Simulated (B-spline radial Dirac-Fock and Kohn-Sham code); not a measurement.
## Photoemission from Bh at 5630 eV, detector at θ = 30°, φ = 0°

System: the free bohrium atom, configuration [Rn] 5f14 6d5 7s2 (predicted ground configuration). Calculated with a radial B-spline solver, using Dirac-Hartree-Slater photoionisation with a Latter tail; cross sections with all multipoles, angular parameters from the dipole term and its interference with E2. Thresholds are orbital energies of the model. For linearly polarised light dσ/dΩ = σ/(4π) [1 + β P₂(cos θ) + (δ + γ cos²θ) sin θ cos φ], with θ from the polarisation vector and φ the angle between the beam and the projection of the electron momentum on the plane normal to the polarisation. The dipole factor is 1 + βP₂ and the non-dipole term is the rest of the bracket. Open shells are filled statistically over j.

```csv
subshell,threshold (eV),σ (kb),β,γ,δ,dipole factor,non-dipole term,dσ/dΩ (kb/sr)
3d5/2,5435.1,154,0.43,-0.19,-0.065,1.267,-0.102,14.3
4s,2505.9,4.81,1.33,1.09,-0.003,1.829,+0.408,0.857
4p1/2,2291.1,5.75,1.51,0.61,-0.028,1.947,+0.214,0.989
4p3/2,1720.8,18.2,1.44,0.07,-0.004,1.902,+0.022,2.79
4d3/2,1381.1,21.0,1.28,-0.01,0.049,1.801,+0.020,3.05
4d5/2,1284.1,28.1,1.38,0.10,0.039,1.861,+0.059,4.29
4f5/2,835.7,12.3,1.08,0.76,0.181,1.675,+0.374,2.00
4f7/2,807.5,14.9,1.04,0.81,0.182,1.653,+0.394,2.42
5s,620.2,1.63,1.42,0.77,-0.008,1.888,+0.285,0.282
5p1/2,526.2,1.87,1.66,0.28,-0.031,2.039,+0.089,0.317
5p3/2,368.4,5.13,1.56,-0.01,-0.002,1.972,-0.004,0.804
5d3/2,229.9,4.83,1.39,0.09,0.051,1.869,+0.060,0.741
5d5/2,206.8,6.32,1.43,0.22,0.040,1.894,+0.103,1.00
5f5/2,46.61,1.95,1.10,0.82,0.170,1.686,+0.392,0.322
5f7/2,42.24,2.31,1.05,0.87,0.172,1.658,+0.412,0.381
6s,103.3,0.380,1.44,0.69,-0.009,1.900,+0.256,0.0653
6p1/2,71.61,0.385,1.69,0.22,-0.029,2.056,+0.068,0.0651
6p3/2,42.37,0.885,1.58,-0.02,-0.001,1.986,-0.007,0.139
6d3/2,8.26,0.211,1.41,0.11,0.052,1.880,+0.068,0.0327
6d5/2,6.35,0.244,1.44,0.24,0.040,1.898,+0.111,0.0390
7s,9.20,0.0416,1.44,0.68,-0.009,1.902,+0.251,0.00712
```
